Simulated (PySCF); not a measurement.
Isomers of C4H15NOSi2.

All values: PBE0/pcSseg-1 (PySCF) at GFN2-xTB geometries, gas phase, one conformer each.

Question: Rank by the lowest Hirshfeld charge on any atom, lowest value first.
A. `[CH3:1][CH2:2][NH:3][SiH2:4][C@@H:5]([CH3:6])[O:7][SiH3:8]` with C1–C2–N3–Si4 148°, C2–N3–Si4–C5 180°, N3–Si4–C5–C6 -179°, Si4–C5–O7–Si8 177°
B. `[CH3:1][SiH2:2][O:3][Si@H:4]([CH3:5])[N:6]([CH3:7])[CH3:8]` with C1–Si2–O3–Si4 55°, Si2–O3–Si4–C5 45°, O3–Si4–N6–C7 -42°
C. `[CH3:1][CH:2]([CH3:3])[Si@@:4]([CH3:5])([OH:6])[SiH2:7][NH2:8]` with C1–C2–Si4–C5 78°, C2–Si4–O6–H -63°, C2–Si4–Si7–N8 86°, Si4–Si7–N8–H 174° and -48°

Answer: C (-0.325 e), B (-0.300 e), A (-0.242 e).

Question: Rank by the highest IAO charge on any atom, lowest value first.
A. `[CH3:1][CH2:2][NH:3][SiH2:4][C@@H:5]([CH3:6])[O:7][SiH3:8]` with C1–C2–N3–Si4 148°, C2–N3–Si4–C5 180°, N3–Si4–C5–C6 -179°, Si4–C5–O7–Si8 177°
B. `[CH3:1][C:2]([CH3:3])([CH3:4])[NH:5][SiH2:6][O:7][SiH3:8]` with C2–N5–Si6–O7 168°, N5–Si6–O7–Si8 39°
C. `[CH3:1][C:2]([CH3:3])([CH2:4][NH2:5])[SiH2:6][O:7][SiH3:8]` with C1–C2–C4–N5 174°, C2–C4–N5–H 56° and -64°, C1–C2–Si6–O7 55°, C2–Si6–O7–Si8 30°
D. `[CH3:1][SiH2:2][O:3][Si@H:4]([CH3:5])[N:6]([CH3:7])[CH3:8]` with C1–Si2–O3–Si4 55°, Si2–O3–Si4–C5 45°, O3–Si4–N6–C7 -42°

Answer: A (+0.905 e), C (+0.985 e), B (+1.124 e), D (+1.239 e).

Question: Rank by dipole moment, highest first.
A. `[CH3:1][C:2]([CH3:3])([CH3:4])[NH:5][SiH2:6][O:7][SiH3:8]` with C2–N5–Si6–O7 168°, N5–Si6–O7–Si8 39°
B. `[CH3:1][CH2:2][NH:3][SiH2:4][C@@H:5]([CH3:6])[O:7][SiH3:8]` with C1–C2–N3–Si4 148°, C2–N3–Si4–C5 180°, N3–Si4–C5–C6 -179°, Si4–C5–O7–Si8 177°
C. `[CH3:1][CH:2]([CH3:3])[Si@@:4]([CH3:5])([OH:6])[SiH2:7][NH2:8]` with C1–C2–Si4–C5 78°, C2–Si4–O6–H -63°, C2–Si4–Si7–N8 86°, Si4–Si7–N8–H 174° and -48°
D. `[CH3:1][C:2]([CH3:3])([CH2:4][NH2:5])[SiH2:6][O:7][SiH3:8]` with C1–C2–C4–N5 174°, C2–C4–N5–H 56° and -64°, C1–C2–Si6–O7 55°, C2–Si6–O7–Si8 30°

Answer: C (1.88 D), A (1.52 D), D (1.32 D), B (0.50 D).

All values together:

| SMILES | μ (D) | HOMO (eV) | LUMO (eV) | lowest IAO charge (e) | highest IAO charge (e) | lowest Hirshfeld charge (e) | highest Hirshfeld charge (e) |
| --- | --- | --- | --- | --- | --- | --- | --- |
| CC(C)(C)N[SiH2]O[SiH3] | 1.52 | -6.70 | 0.45 | -0.886 (O) | +1.124 (Si) | -0.303 (O) | +0.419 (Si) |
| CC(C)[Si@@](C)(O)[SiH2]N | 1.88 | -6.98 | -0.05 | -0.843 (N) | +0.990 (Si) | -0.325 (N) | +0.362 (Si) |
| C[SiH2]O[Si@H](C)N(C)C | 1.53 | -6.30 | 1.01 | -0.881 (O) | +1.239 (Si) | -0.300 (O) | +0.442 (Si) |
| CCN[SiH2][C@@H](C)O[SiH3] | 0.50 | -6.56 | 0.46 | -0.681 (N) | +0.905 (Si) | -0.242 (N) | +0.375 (Si) |
| CC(C)(CN)[SiH2]O[SiH3] | 1.32 | -6.80 | 0.12 | -0.885 (O) | +0.985 (Si) | -0.300 (O) | +0.393 (Si) |

Conformers: `[CH3:1][C:2]([CH3:3])([CH3:4])[NH:5][SiH2:6][O:7][SiH3:8]` with C2–N5–Si6–O7 168°, N5–Si6–O7–Si8 39°; `[CH3:1][CH:2]([CH3:3])[Si@@:4]([CH3:5])([OH:6])[SiH2:7][NH2:8]` with C1–C2–Si4–C5 78°, C2–Si4–O6–H -63°, C2–Si4–Si7–N8 86°, Si4–Si7–N8–H 174° and -48°; `[CH3:1][SiH2:2][O:3][Si@H:4]([CH3:5])[N:6]([CH3:7])[CH3:8]` with C1–Si2–O3–Si4 55°, Si2–O3–Si4–C5 45°, O3–Si4–N6–C7 -42°; `[CH3:1][CH2:2][NH:3][SiH2:4][C@@H:5]([CH3:6])[O:7][SiH3:8]` with C1–C2–N3–Si4 148°, C2–N3–Si4–C5 180°, N3–Si4–C5–C6 -179°, Si4–C5–O7–Si8 177°; `[CH3:1][C:2]([CH3:3])([CH2:4][NH2:5])[SiH2:6][O:7][SiH3:8]` with C1–C2–C4–N5 174°, C2–C4–N5–H 56° and -64°, C1–C2–Si6–O7 55°, C2–Si6–O7–Si8 30°.

Time and hardware: 5 timed runs behind this (PBE0/pcSseg-1 NMR shielding; inputs of 23 atoms) needed 56 s to 1.9 min of wall time each (median 83 s), on one thread of various Arm Neoverse and Intel Xeon processors. The hosts were shared, so the times are rough.
